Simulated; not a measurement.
The gradient vanishes at this geometry of C2H6Ge.

```xyz
9

C      1.5349    -0.1728    -0.3080
C      0.5358     0.1223     0.5318
Ge    -1.3230     0.0729    -0.0008
H      1.3480    -0.4568    -1.3385
H      2.5737    -0.1409     0.0049
H      0.7858     0.4000     1.5527
H     -2.0988    -0.9304     0.8541
H     -1.3892    -0.3435    -1.4701
H     -1.9671     1.4492     0.1738
```
Charge 0, spin multiplicity 1.

### Question
A frequency calculation with frozen-core MP2/def2-TZVP, restricted follows. What does it show?

### Answer
Minimum. Harmonic wavenumbers (cm⁻¹): 126, 263, 423, 550, 656, 665, 862, 905, 918, 985, 1030, 1046 (the lowest ones).
